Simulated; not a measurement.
All-electron atom: Hs II in [Rn] 5f13.5 6d5 7s2 7p0.5 (fractional occupations, a model configuration). Method: Dirac Kohn-Sham, PBE, spin-unpolarised, spherical densities, finite nucleus; open shells fill j = l - 1/2 first; Fermi nuclear charge, rms radius 5.97 fm (estimated from 0.836 A^(1/3) + 0.57 fm); computed with a radial shooting solver on a logarithmic mesh with Libxc functionals.

Normalised radial functions P(r) = r R(r) (large component), r in bohr:

| r | 6p3/2 | 6d3/2 |
|---|---|---|
| 0.001701 | 0.0065 | 0.0002 |
| 0.001997 | 0.0086 | 0.0003 |
| 0.002362 | 0.0114 | 0.0004 |
| 0.002772 | 0.0150 | 0.0006 |
| 0.003253 | 0.0196 | 0.0008 |
| 0.003817 | 0.0255 | 0.0012 |
| 0.004515 | 0.0333 | 0.0017 |
| 0.005299 | 0.0427 | 0.0024 |
| 0.006218 | 0.0544 | 0.0035 |
| 0.007297 | 0.0685 | 0.0050 |
| 0.008632 | 0.0863 | 0.0073 |
| 0.01013 | 0.1059 | 0.0104 |
| 0.01189 | 0.1278 | 0.0147 |
| 0.01395 | 0.1510 | 0.0208 |
| 0.0165 | 0.1749 | 0.0296 |
| 0.01937 | 0.1945 | 0.0409 |
| 0.02273 | 0.2071 | 0.0557 |
| 0.02667 | 0.2079 | 0.0745 |
| 0.03155 | 0.1902 | 0.0986 |
| 0.03702 | 0.1506 | 0.1250 |
| 0.04344 | 0.0862 | 0.1527 |
| 0.05098 | -0.0010 | 0.1781 |
| 0.06031 | -0.1070 | 0.1960 |
| 0.07077 | -0.2033 | 0.1968 |
| 0.08305 | -0.2691 | 0.1736 |
| 0.09746 | -0.2770 | 0.1203 |
| 0.1153 | -0.2016 | 0.0315 |
| 0.1353 | -0.0518 | -0.0745 |
| 0.1588 | 0.1405 | -0.1799 |
| 0.1863 | 0.3124 | -0.2541 |
| 0.2204 | 0.3886 | -0.2635 |
| 0.2587 | 0.3059 | -0.1871 |
| 0.3035 | 0.0749 | -0.0341 |
| 0.3562 | -0.2294 | 0.1570 |
| 0.4214 | -0.4897 | 0.3304 |
| 0.4945 | -0.5539 | 0.4018 |
| 0.5803 | -0.3815 | 0.3410 |
| 0.6809 | -0.0161 | 0.1522 |
| 0.8055 | 0.4430 | -0.1332 |
| 0.9453 | 0.8089 | -0.4182 |
| 1.109 | 1.0083 | -0.6521 |
| 1.302 | 1.0170 | -0.7944 |
| 1.54 | 0.8648 | -0.8327 |
| 1.807 | 0.6428 | -0.7773 |
| 2.121 | 0.4186 | -0.6612 |
| 2.489 | 0.2381 | -0.5157 |
| 2.944 | 0.1124 | -0.3612 |
| 3.455 | 0.0465 | -0.2333 |
| 4.054 | 0.0160 | -0.1358 |
| 4.758 | 0.0045 | -0.0704 |
| 5.628 | 0.0009 | -0.0305 |
| 6.604 | 0.0001 | -0.0116 |
| 7.75 | 0.0000 | -0.0037 |
| 9.095 | 0.0000 | -0.0009 |
| 10.76 | 0.0000 | -0.0002 |
| 12.63 | 0.0000 | 0.0000 |

6p3/2: eigenvalue -52.562 eV, 4 radial nodes at r = 0.0509, 0.142, 0.316, 0.685 bohr, <r> = 1.35 bohr, 90 % of the charge inside 1.93 bohr. 6d3/2: eigenvalue -16.718 eV, 3 radial nodes at r = 0.121, 0.313, 0.748 bohr, <r> = 1.84 bohr, 90 % of the charge inside 2.77 bohr.

Run time: the calculation behind this took 0.24 s of wall time on one thread (processor not recorded).
